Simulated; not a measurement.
An input meant for B(NHMe2)H3 (C2H10BN) (charge 0, singlet; scaled by 1.12).

```yaml
crystal:
  periodic: [false, false, false]
  atoms:
    - {symbol: B, position_ang: [0.125919, 0.237167, -1.157764]}
    - {symbol: N, position_ang: [0.128241, 0.206683, 0.103448]}
    - {symbol: C, position_ang: [0.639542, -0.628341, 0.471557]}
    - {symbol: C, position_ang: [-0.938137, 0.228706, 0.471504]}
    - {symbol: H, position_ang: [0.492252, 0.926063, 0.274321]}
    - {symbol: H, position_ang: [1.544293, -0.586445, 0.200225]}
    - {symbol: H, position_ang: [0.391272, -1.367753, 0.288368]}
    - {symbol: H, position_ang: [0.656403, -0.605055, 1.413236]}
    - {symbol: H, position_ang: [-0.929884, 0.256599, 1.413058]}
    - {symbol: H, position_ang: [-1.157958, 0.950028, 0.230953]}
    - {symbol: H, position_ang: [-1.351410, -0.379343, 0.249399]}
    - {symbol: H, position_ang: [0.900346, 0.228118, -1.419897]}
    - {symbol: H, position_ang: [-0.309605, 0.877391, -1.216659]}
    - {symbol: H, position_ang: [-0.312752, -0.580167, -1.212027]}
basis:
  gaussian: {orbitals: aug-cc-pVDZ, fitting: {mean_field: def2-universal-jkfit}}
hamiltonian: {xc: {name: PBE0}, dispersion: d4}
scf: {omitted_lower_state_checks: [starts]}
```

```sh
$ dft run in.yaml --threads 4 --pin off --events-out ev --progress --plain --max-ram 3916MiB
```

It prints (some lines left out):

```
Functional definition: PBE0
482 factors; integrals over basis functions are off by at most 1.4e-1 eV
mean field evaluation 1: about -4333.9172 eV, gradient 1.1e2 eV
mean field evaluation 2: about -4264.0566 eV, gradient 2.0e2 eV
mean field evaluation 4: about -4360.3268 eV, gradient 9.0e0 eV
mean field evaluation 8: about -4360.4752 eV, gradient 4.8e-2 eV
mean field -4360.47522147 eV, -160.2445087527 hartree, gradient 5.2e-5 eV, S^2 0.000000; 0 other end points of the search recorded, 0 dependent functions left out
reference -4360.47532387 eV, -160.2445125159 hartree; 17, 17 occupied and 165, 165 virtual orbitals, 482 factors
Total energy: -4360.69059295 eV, -160.2524235087 hartree
Checks for a lower state left out: starts
```

Problem. Something in this input is off. What?

Solution. The geometry is squeezed to about two thirds of its size. The calculation finished and met its thresholds. The result belongs to that input, not to the species as meant.

Timing: the run behind this (14 atoms in its input) took 1.6 s of wall time on 4 threads of Arm Neoverse V1. The host was shared, so the time is rough. The program was a development build.
